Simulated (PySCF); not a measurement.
SMILES CC#[N]->[Au][N]=C=S, C3H3AuN2S: shieldings with and without spin–orbit coupling

Bonds: Au1-N2 1.962 Å, Au1-N8 1.931 Å, N2-C3 1.153 Å, C3-C4 1.445 Å, N8-C9 1.186 Å, C9-S10 1.597 Å. C4 carries H5, H6, H7.

Calculated values (PySCF integrals, density fitting): GIAO shieldings, PBE0/pcSseg-1 (x2c-TZVPall-2c with s functions decontracted on Au, pcSseg-1 with s functions decontracted on S), no solvent, Gaussian nuclear model, structure from PBE0-D3(BJ)/def2-SVP.

Equivalent atoms are averaged.

Isotropic shieldings, scalar-relativistic X2C:
```
   atoms  σ (ppm)
     Au1     6796
     S10    768.4
      N2     48.6
      N8    136.5
      C3     69.6
      C4    182.6
      C9     37.6
H5/H6/H7    29.02
```

(1) What does spin–orbit coupling add to each value?

(2) How much does spin–orbit coupling lower the total energy, and what happens to the HOMO–LUMO gap?

## Answers

(1) 
```json
{"atoms": "Au1", "place against the nearest atom past Zn": "itself", "spin change": "+5435", "σ, full (ppm)": "12231"}
{"atoms": "S10", "place against the nearest atom past Zn": "3 bonds away", "spin change": "+24.6", "σ, full (ppm)": "792.9"}
{"atoms": "N2", "place against the nearest atom past Zn": "bonded", "spin change": "+0.1", "σ, full (ppm)": "48.7"}
{"atoms": "N8", "place against the nearest atom past Zn": "bonded", "spin change": "-3.6", "σ, full (ppm)": "132.9"}
{"atoms": "C3", "place against the nearest atom past Zn": "2 bonds away", "spin change": "-1.8", "σ, full (ppm)": "67.8"}
{"atoms": "C4", "place against the nearest atom past Zn": "3 bonds away", "spin change": "-0.1", "σ, full (ppm)": "182.5"}
{"atoms": "C9", "place against the nearest atom past Zn": "2 bonds away", "spin change": "+0.2", "σ, full (ppm)": "37.7"}
{"atoms": "H5/H6/H7", "place against the nearest atom past Zn": "4 bonds away", "spin change": "+0.22", "σ, full (ppm)": "29.24"}
```

Spin change: spin–orbit X2C less spin-free X2C; at a heavy nucleus it also holds the spin-dependent field terms, which shield all compounds of the element alike (a few ppm at F already). Among H and C the largest spin change is at C3 (2 bonds away): deshielded by 1.8 ppm, so its chemical shift rises against a spin-free estimate.

(2) With screened-nuclear spin–orbit coupling the energy falls by 512.4 eV, nearly all of it in the cores of the heavy atoms; the gap goes from 4.51 to 4.40 eV.

Run times: of two timed runs behind this (inputs of 10 atoms), the shorter took 1.7 min of wall time and the longer 7.5 min, on one thread of Arm Neoverse V2. The hosts were shared with other jobs, which can slow a run.
